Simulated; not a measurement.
A set of 12 reactions (redistribution), with CCSD(T)/CBS values in kJ/mol:

```csv
reaction,ΔE
`O[SiH2][AlH][SiH3]` + `FB1CN1` → `O[SiH2][AlH][F]` + `[SiH3]B1CN1`,-77.3
`C/C([SiH3])=N\[SiH3]` + `CBC(C)Cl` → `CBC([SiH3])Cl` + `CC(C)=N[SiH3]`,-32.0
`[GeH3][SiH]1CO1` + `C=C(C)[SiH3]` → `C=[C]([SiH3])[GeH3]` + `C[SiH]1CO1`,-18.5
`CB[SiH]([SiH3])Cl` + `CN(C)BF` → `CN(C)[SiH]([SiH3])Cl` + `CBBF`,101.1
`[NH2][SbH][OH]` + `O[CH2][Ga]([OH])[F]` → `[NH2][SbH][CH2]O` + `[OH][Ga]([OH])[F]`,-23.4
`[F][Ge]1([SH])[CH2][O]1` + `FB1CC1Cl` → `[F][Ge]1([F])[CH2][O]1` + `SB1CC1Cl`,33.6
`NC[SiH2][SiH2]Cl` + `O[SiH2][S][GeH3]` → `O[SiH2][SiH2][SiH2]Cl` + `NC[S][GeH3]`,99.6
`C[Se][SiH](F)Cl` + `C[O][W]([NH2])(=[O])=[S]` → `CO[SiH](F)[Se]C` + `[NH2][W](=[O])(=[S])[Cl]`,-31.2
`O[SiH2][AlH][SiH3]` + `[AlH2][SiH2]O[SiH3]` → `[AlH2][SiH2][O][AlH][SiH3]` + `O[SiH2][SiH3]`,-114.7
`[F][Sn][Cl]` + `COB(C)S` → `[CH3][Sn][F]` + `COB(S)Cl`,92.6
`F[BH][GaH][F]` + `O/C=C/[SiH3]` → `[F][GaH][SiH3]` + `O/C=C/BF`,-85.5
`B[SiH](C)C` + `OCN[SiH2]S` → `B[SiH](C)S` + `C[SiH2]NCO`,3.8
```

Computed with an electronic-structure code on PBE0-D4/def2-TZVP structures; ΔE is electronic, products minus reactants. CBS: MP2 limit from def2 TZ/QZ plus the TZ coupled-cluster correction, frozen cores. This one scheme is used for every species. Double bonds are as drawn, so ΔE can hold a change between cis and trans. DFT in def2-TZVPP. B3LYP here is the variant with VWN-RPA as its local correlation; programs differ in this. Elements past krypton have def2 core potentials. For Ga, Ge, Sb, Se, Sn, W outer-core shells are correlated without core-valence functions, which leaves a few kJ/mol of doubt a bond. Scalar relativity is left out up to krypton. Each species was taken in one conformer, which may not be the lowest. Close contacts that the SMILES don't draw, and that count in the energies: Cl···B 2.30 Å in `CBC(C)Cl`; H···Al 1.82 Å in `[AlH2][SiH2][O][AlH][SiH3]`.

Problem. Give the mean, mean absolute and largest difference (level minus CCSD(T)/CBS, kJ/mol) for: PBE-D4, r2SCAN-D4, PBE0-D4, ωB97M-V, B2PLYP, PBE, PBE0, B3LYP, HF/def2-TZVPP, SCS-MP2/def2-TZVPP, HF/def2-QZVPP, MP2/def2-QZVPP, SCS-MP2/def2-QZVPP, CCSD/CBS(def2). (Best estimate.)

Solution. Computed: 
```
             level  mean  mean absolute  largest
            PBE-D4   1.8           10.1    -22.8
         r2SCAN-D4   0.0            6.7    -21.6
           PBE0-D4   0.9            6.7     16.5
           ωB97M-V   0.6            2.6     -6.0
            B2PLYP   1.4            2.9     16.1
               PBE   2.8            9.6     16.2
              PBE0   1.7            6.5     16.0
             B3LYP   4.5            7.0     27.1
     HF/def2-TZVPP   4.9           11.8     73.4
SCS-MP2/def2-TZVPP  -2.1            5.6     13.5
     HF/def2-QZVPP   4.8           11.7     74.1
    MP2/def2-QZVPP  -3.0            4.3    -10.6
SCS-MP2/def2-QZVPP  -1.5            5.1     12.8
    CCSD/CBS(def2)   0.9            2.0     11.7
```

The largest T1 diagnostic in the set is 0.022, for `[NH2][W](=[O])(=[S])[Cl]` (customary mark 0.02).

CCSD(T)/CBS is a level of theory with its own doubt, and the functionals carry their triple-zeta basis error, so these figures describe this set and don't rank the functionals.

Wall times of runs on species here (3 to 16 atoms): PBE-D4/def2-TZVPP single point (47 runs), 1 to 16 s each on 2 to 8 threads, plus one NVIDIA H100 GPU for 2 of the runs; r2SCAN-D4/def2-TZVPP single point (47 runs), 1.6 to 13 s each on 2 to 8 threads, plus one NVIDIA H100 GPU for 2 of the runs; wB97M-V/def2-TZVPP single point (47 runs), 4.1 to 31 s each on 2 to 8 threads, plus one NVIDIA H100 GPU for 2 of the runs; MP2/def2-QZVPP single point (46 runs), 4.3 to 73 s each on 2 to 8 threads, plus one NVIDIA H100 GPU for 2 of the runs; PBE0-D4/def2-TZVP relaxation (47 runs), 9.5 s to 2.6 min each on 2 to 8 threads, plus one NVIDIA H100 GPU for 3 of the runs; PBE0-D4/def2-TZVP vibrational analysis (28 runs), 23 s to 9.1 min each on 2 to 8 threads, plus one NVIDIA H100 GPU for one of the runs. They ran on various AMD EPYC, Arm Neoverse and Intel Xeon processors (where recorded). Some hosts and some GPUs were shared with other jobs. The program was a development build.
